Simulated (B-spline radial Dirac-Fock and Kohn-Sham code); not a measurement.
**The Ir-like isoelectronic sequence (77 electrons), Z = 99 to 110**

The computed values come from a radial finite-basis atomic code: relaxed Dirac-Fock hole states (ΔSCF) with Breit and QED corrections and a finite nucleus. Binding energies in eV, tabulated ground configurations ([Xe] 4f14 5d9 throughout). Correlation and solid-state effects are left out.

| ion | 4p1/2 | 4d3/2 | 4f5/2 | 5s | outermost level | NIST ionisation energy |
| --- | --- | --- | --- | --- | --- | --- |
| Es²²⁺ | 2219.3 | 1556.8 | 1087.9 | 936.8 | 613.9 (5d) | 606 ± 4 |
| Fm²³⁺ | 2326.2 | 1635.9 | 1155.8 | 993.2 | 655.9 (5d) | 647 ± 4 |
| Md²⁴⁺ | 2436.3 | 1717.0 | 1225.5 | 1051.3 | 699.1 (5d) | 690 ± 4 |
| No²⁵⁺ | 2549.6 | 1800.0 | 1296.9 | 1111.2 | 743.5 (5d) | 734 ± 4 |
| Lr²⁶⁺ | 2666.2 | 1884.8 | 1370.1 | 1172.8 | 789.0 (5d) | 779 ± 4 |
| Rf²⁷⁺ | 2786.2 | 1971.6 | 1445.0 | 1236.1 | 835.7 (5d) | 825 ± 4 |
| Db²⁸⁺ | 2909.6 | 2060.4 | 1521.6 | 1301.3 | 883.6 (5d) | 872 ± 4 |
| Sg²⁹⁺ | 3036.5 | 2151.0 | 1600.0 | 1368.2 | 932.6 (5d) | 921 ± 4 |
| Bh³⁰⁺ | ? | ? | ? | ? | ? | ? |
| Hs³¹⁺ | 3301.3 | 2338.0 | 1762.0 | 1507.8 | 1034.2 (5d) | 1020 ± 4 |
| Mt³²⁺ | 3439.3 | 2434.3 | 1845.6 | 1580.4 | 1086.7 (5d) | 1072 ± 4 |
| Ds³³⁺ | 3581.2 | 2532.6 | 1930.8 | 1655.0 | 1140.4 (5d) | 1125 ± 5 |

**Question.** Fill in the row of Bh³⁰⁺.

**Answer.** 4p1/2 3167.0, 4d3/2 2243.5, 4f5/2 1680.1, 5s 1437.1, outermost 982.8 (5d), NIST 969 ± 4 eV.

NIST's values are for the lowest levels; a dash marks a value that is missing or belongs to another shell. Their kind here: theoretical. Where a p, d or f shell is open in either ion the computed value averages over both j values and all terms, while the table refers to the lowest levels; that difference holds spin-orbit splitting (largest in heavy or highly charged ions), term energies where several electrons share open shells, and correlation, and it can reach 10 % or more.
